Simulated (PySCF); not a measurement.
**TDDFT excited states: C3H14Ge3**

C₃H₁₄Ge₃.
SMILES with atom numbers: `[CH3:1][CH:2]([CH3:3])[GeH2:4][GeH2:5][GeH3:6]` (hydrogens: H7, H8, H9 on C1; H10 on C2; H11, H12, H13 on C3; H14, H15 on Ge4; H16, H17 on Ge5; H18, H19, H20 on Ge6)

Geometry (PBE0-D3(BJ)/def2-SVP, Å), atoms numbered from 1 in this order:
```
atom  x, y, z in Å
C1    -0.9565   -1.5355   -0.5768
C2    -1.6815   -0.4229    0.1717
C3    -2.4266    0.5143   -0.7722
Ge4   -0.4367    0.5841    1.3305
Ge5    1.4427    1.4219    0.0353
Ge6    3.1643   -0.2711   -0.1821
H7    -1.6649   -2.1389   -1.1695
H8    -0.2127   -1.1272   -1.2815
H9    -0.4256   -2.2205    0.1029
H10   -2.4082   -0.8780    0.8679
H11   -3.1474   -0.0445   -1.3931
H12   -1.7338    1.0264   -1.4606
H13   -2.9877    1.2896   -0.2283
H14   -1.1795    1.7593    2.0040
H15    0.1151   -0.3392    2.4403
H16    0.9757    1.8624   -1.3691
H17    2.0660    2.6548    0.7228
H18    2.5990   -1.5264   -0.8742
H19    3.6641   -0.6764    1.2177
H20    4.3631    0.2410   -1.0031
```

Method: PySCF, TDDFT B3LYP/def2-SVPD, vertical, gas phase, core orbitals frozen in the response. The B3LYP/def2-SVPD calculation is non-relativistic and has no spin–orbit coupling, an omission that weighs most on germanium.

Problem. What does the calculation give for the low-lying excited states?

Solution. 

| state | E (eV) | E (hartree) | f | main configurations (H = HOMO, L = LUMO) |
| --- | --- | --- | --- | --- |
| S1 | 6.28 | 0.2307 | 0.247 | H→L (89%) |
| S2 | 6.35 | 0.2332 | 0.027 | H→L+2 (94%) |
| S3 | 6.41 | 0.2355 | 0.015 | H→L+1 (92%) |
| S4 | 6.69 | 0.2458 | 0.029 | H→L+3 (58%), H-1→L (21%) |
| S5 | 6.79 | 0.2495 | 0.224 | H-1→L (60%), H→L+3 (21%) |
| S6 | 6.89 | 0.2532 | 0.042 | H-1→L+1 (46%), H→L+4 (34%) |
| S7 | 6.96 | 0.2559 | 0.017 | H-1→L+2 (70%), H-1→L+1 (18%) |
| S8 | 7.02 | 0.2581 | 0.032 | H→L+5 (55%), H→L+4 (28%) |
| S9 | 7.09 | 0.2604 | 0.070 | H-2→L (86%) |
| S10 | 7.14 | 0.2622 | 0.044 | H→L+5 (26%), H→L+4 (20%), H-1→L+1 (14%) |

Triplets, Tamm–Dancoff:

| state | E (eV) | λ (nm) | main configurations (H = HOMO, L = LUMO) |
| --- | --- | --- | --- |
| T1 | 5.62 | 220.8 | H→L (90%) |
| T2 | 5.95 | 208.5 | H→L+1 (44%), H→L+2 (40%) |
| T3 | 6.05 | 205.1 | H→L+1 (39%), H→L+2 (36%), H→L+3 (14%) |
| T4 | 6.21 | 199.6 | H→L+3 (65%), H→L+2 (12%) |

The lowest singlet comes at 198 nm (606 kJ/mol) in the vacuum ultraviolet; it is strong; its leading configuration is HOMO→LUMO (89%). The lowest level is also the most intense of those listed (f = 0.247). Löwdin shares by element: HOMO germanium 64%, carbon 12% or more (atoms not listed hold the other 24%); LUMO germanium 54%, hydrogen 10% or more (atoms not listed hold the other 36%). Weighted by f, the mean energy of these states is 6.66 eV. Of the 10 states listed, 10 reach f = 0.01 and none stays under 0.0005. The listed states span 0.86 eV, and the widest gap between neighbours is 0.28 eV (S3 to S4). The vertical ionisation energy (ΔSCF) is 9.05 eV, 1.91 eV above S10. Singlets were solved by full linear response, triplets in the Tamm–Dancoff approximation.

On one thread of an Arm Neoverse V1, no GPU, on a shared host, this took 9.7 min.

One conformer stands for the species.
